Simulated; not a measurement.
Cs XI, 45 electrons, occupied as [Ar] 3d10 4s2 4p4 4d9 5d2 (not the ground configuration).

All-electron calculation, Dirac Kohn-Sham, XLYP, spin-unpolarised, spherical densities, finite nucleus; open shells fill j = l - 1/2 first; Fermi nuclear charge, rms radius 4.8041 fm. Program: a radial shooting solver on a logarithmic mesh with Libxc functionals.

Energy parts (eV):
| part | energy |
|---|---|
| total | -210829.04 |
| kinetic | 224571.74 |
| electron-nucleus | -504357.35 |
| Hartree | 74044.16 |
| exchange-correlation | -5087.58 |

Orbitals (lengths in bohr, moments of r in powers of bohr):
orbital  occ.  eigenvalue (eV)      <r^2>  small-component weight
1s1/2       2        -35977.40  0.0009248                4.12e-02
2s1/2       2        -5804.743    0.01476                8.87e-03
2p1/2       2        -5473.862    0.01087                8.90e-03
2p3/2       4        -5121.081    0.01215                8.42e-03
3s1/2       2        -1356.167     0.1018                2.67e-03
3p1/2       2        -1217.789    0.09648                2.61e-03
3p3/2       4        -1149.970     0.1043                2.48e-03
3d3/2       4        -906.6644    0.08653                2.36e-03
3d5/2       6        -892.2376    0.08876                2.32e-03
4s1/2       2        -397.0952     0.5175                8.37e-04
4p1/2       2        -346.2980     0.5510                7.81e-04
4p3/2       2        -331.3440     0.5888                7.42e-04
4d3/2       4        -247.3682     0.6802                6.25e-04
4d5/2       5        -244.6678     0.6935                6.15e-04
5s1/2       0        -163.1191      2.155                2.80e-04
5p1/2       0        -145.2440      2.419                2.56e-04
5p3/2       0        -141.3326      2.547                2.46e-04
5d3/2       2        -112.8020      3.251                2.04e-04
5d5/2       0        -112.1027      3.294                2.02e-04

The highest occupied level is 5d3/2 at -112.80 eV. The configuration is held as typed, so some empty levels lie below it. The density falls to 0.001 e/bohr^3 at r = 2.99 bohr. Summed over all electrons, <r^2> = 17.80 bohr^2, which gives a Langevin (diamagnetic) susceptibility term of -14.1 x 10^-6 cm^3/mol. The electron density at the nucleus is 2.963e+05 e/bohr^3.

Run time: the run behind this needed 0.12 s of wall time on one thread (processor not recorded).
